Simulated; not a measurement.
All-electron atom: the lawrencium ion Lr38+ in [Kr] 4d10 4f14 5s2 5p2.75 5f0.25 (fractional occupations, a model configuration). Method: Dirac Kohn-Sham, SOGGA, spin-unpolarised, spherical densities, point nucleus; open shells fill j = l - 1/2 first; computed with a radial shooting solver on a logarithmic mesh with Libxc functionals.

Normalised radial functions P(r) = r R(r) (large component), r in bohr:

```
   r/bohr * 4f5/2, o 5s1/2 (the largest magnitude, 2.01, reaches the edge; | marks zero, & curves that meet)
0.0005558                             * o
0.0007237                             *  o
0.0009424                             *  o
 0.001227                             *   o
 0.001598                             *   o
 0.002081                             *    o
 0.002709                             *    o
   0.0035                             *    o
 0.004557                             *    o
 0.005934                             *    o
 0.007726                             *   o
  0.01006                             * o
   0.0131                            o*
  0.01706                         o   *
  0.02204                       o     *
  0.02869                     o       *
  0.03736                       o     |*
  0.04865                           o | *
  0.06335                             |   *o
  0.08249                             |       * o
   0.1074                             |        o   *
   0.1387                            o|                  *
   0.1807                 o           |                        *
   0.2352                o            |                          *
   0.3063                             o                       *
   0.3989                             |                *o
   0.5194                             |       *              o
   0.6763                             |  *           o
   0.8736                             |*   o
    1.138                             *o
    1.481                             &
    1.929                             &
```

4f5/2: eigenvalue -1881.9 eV, 0 radial nodes, <r> = 0.278 bohr, 90 % of the charge inside 0.422 bohr. 5s1/2: eigenvalue -1624.8 eV, 4 radial nodes at r = 0.0123, 0.0525, 0.137, 0.305 bohr, <r> = 0.498 bohr, 90 % of the charge inside 0.694 bohr.

Run time: the calculation behind this took 0.16 s of wall time on one thread (processor not recorded).
